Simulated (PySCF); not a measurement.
## `C1[C@H](C=C)CN(C)C1`, C$_{7}$H$_{13}$N

Geometry (Å), atoms numbered from 1 in this order:
```xyz
21

C     3.1959    0.7820   -0.0189
C     2.0101    0.4278    0.4389
C     0.8835   -0.0643   -0.4111
C     0.3747   -1.4542    0.0407
C    -1.0481   -1.1975    0.5332
N    -1.4864   -0.0757   -0.2747
C    -2.7175    0.5275    0.1677
C    -0.3589    0.8374   -0.2870
H     3.4346    0.7355   -1.0688
H     3.9806    1.1297    0.6311
H     1.7964    0.4817    1.4995
H     1.2087   -0.1059   -1.4522
H     1.0053   -1.8814    0.8197
H     0.3628   -2.1390   -0.8056
H    -1.0445   -0.9467    1.6102
H    -1.7105   -2.0519    0.3817
H    -3.5108   -0.2182    0.1357
H    -2.9764    1.3424   -0.5070
H    -2.6526    0.9280    1.1941
H    -0.4510    1.5351   -1.1213
H    -0.3048    1.4246    0.6484
```

Theory: PySCF 2.14.0, GIAO KT2/pcseg-1 magnetisability, rotational g tensor and spin-rotation constants, non-relativistic, gas phase. Geometry: GFN2-xTB.

**Question.** How diamagnetic is it, and how anisotropic?

**Answer.** Isotropic -1347 × 10⁻³⁰ J/T², or -81.1 × 10⁻⁶ cm³/mol; principal values -1425, -1374, -1241 × 10⁻³⁰ J/T², anisotropy 164 × 10⁻³⁰ J/T² (root of half the summed squared differences of the principal values). The susceptibility is in cgs units.

**Question.** Split it along the inertial axes a, b, c into diamagnetic and paramagnetic parts about the centre of mass, with the quadrupole moment.

**Answer.** 
| axis | χ (10⁻⁶ cm³/mol) | diamagnetic (10⁻⁶ cm³/mol) | paramagnetic (10⁻⁶ cm³/mol) | summed x² of all electrons (Å²) | quadrupole Θ (D Å) |
| --- | --- | --- | --- | --- | --- |
| a | -83.1 | -392.0 | 308.8 | 236.4 | +1.21 |
| b | -85.4 | -1123.0 | 1037.6 | 64.1 | -0.55 |
| c | -74.8 | -1274.9 | 1200.2 | 28.3 | -0.66 |

Anisotropies 2χaa − χbb − χcc = -6.1 and 2χbb − χaa − χcc = -12.9 × 10⁻⁶ cm³/mol. Θ is traceless in Buckingham's convention.

**Question.** And the rotational g tensor?

**Answer.** 
| axis | rotational constant (GHz) | g | nuclear part | electronic part |
| --- | --- | --- | --- | --- |
| a | 4.7441 | -0.0184 | 0.6699 | -0.6883 |
| b | 1.2382 | -0.0029 | 0.6007 | -0.6036 |
| c | 1.0745 | -0.0078 | 0.5980 | -0.6058 |

Asymmetric top; isotopes 12C, 1H, 14N; no vibrational averaging.

The PySCF run behind this (21 atoms in its input) needed 39 s on one thread of Arm Neoverse V2, with a peak memory of 0.64 GiB. The host was shared with other jobs.
